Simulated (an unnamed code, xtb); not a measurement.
Molecule: C3H5O2 (charge -1, singlet). It need not be the lowest isomer of its formula. Whether it binds its extra electron was not tested at this geometry. 
Coordinates optimised at B3LYP-D3(BJ)/def2-TZVP (unnamed code):
```
C
H 1 1.0936
H 1 1.0973 2 106.12
C 1 1.5250 2 111.35 3 119.35
H 4 1.0904 1 109.67 2 175.12
H 4 1.0937 5 106.74 1 120.14
H 4 1.0975 5 109.23 6 116.43
C 1 1.5662 2 108.05 3 -113.84
O 8 1.2517 1 114.93 2 34.12
O 8 1.2529 9 128.92 1 -178.33
```
Charge -1, spin multiplicity 1.

Harmonic wavenumbers from GFN2-xTB (xtb, at its own minimum), cm⁻¹: -40, 148, 227, 483, 575, 612, 799, 819, 1013, 1017, 1104, 1239, 1277, 1314, 1396, 1486, 1498, 1515, 1777, 2919, 2927, 2947, 3017, 3027.

Problem. Give the harmonic wavenumbers at B3LYP-D3(BJ)/def2-TZVP (unnamed code, finite differences of forces, unscaled).

Solution. 35, 192, 268, 473, 575, 657, 815, 838, 988, 1078, 1082, 1266, 1292, 1349, 1392, 1465, 1478, 1497, 1671, 2979, 2995, 3036, 3048, 3096 cm⁻¹. Zero-point energy 48.0 kcal/mol.
